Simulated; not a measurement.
Ra III, configuration [Hg] 6p5 7p1 (not the ground configuration). Method: Dirac Kohn-Sham, PBEsol, spin-unpolarised, spherical densities, finite nucleus; open shells are shared between the two j in proportion to 2j + 1; Fermi nuclear charge, rms radius 5.7211 fm; computed with a radial shooting solver on a logarithmic mesh with Libxc functionals.

Unscreened Slater integrals over Kohn-Sham orbitals (eV). Large and small components are both included.

| integral | value |
|---|---|
| F0(7p3/2,7p3/2) | 5.0512 |
| F2(7p3/2,7p3/2) | 2.8289 |
| F0(7p3/2,7p1/2) | 5.2454 |
| G2(7p3/2,7p1/2) | 2.8249 |
| F0(7p3/2,6p3/2) | 6.2311 |
| F2(7p3/2,6p3/2) | 1.7624 |
| G0(7p3/2,6p3/2) | 0.32378 |
| G2(7p3/2,6p3/2) | 0.45997 |
| F0(7p3/2,6p1/2) | 6.3120 |
| G2(7p3/2,6p1/2) | 0.48540 |
| F0(7p1/2,7p1/2) | 5.4811 |
| F0(7p1/2,6p3/2) | 6.6980 |
| G2(7p1/2,6p3/2) | 0.51951 |
| F0(7p1/2,6p1/2) | 6.7905 |
| G0(7p1/2,6p1/2) | 0.33741 |
| F0(6p3/2,6p3/2) | 11.830 |
| F2(6p3/2,6p3/2) | 6.5005 |
| F0(6p3/2,6p1/2) | 12.437 |
| G2(6p3/2,6p1/2) | 6.5400 |
| F0(6p1/2,6p1/2) | 13.198 |

Time and hardware: the run behind this took 0.24 s on one thread (processor not recorded).
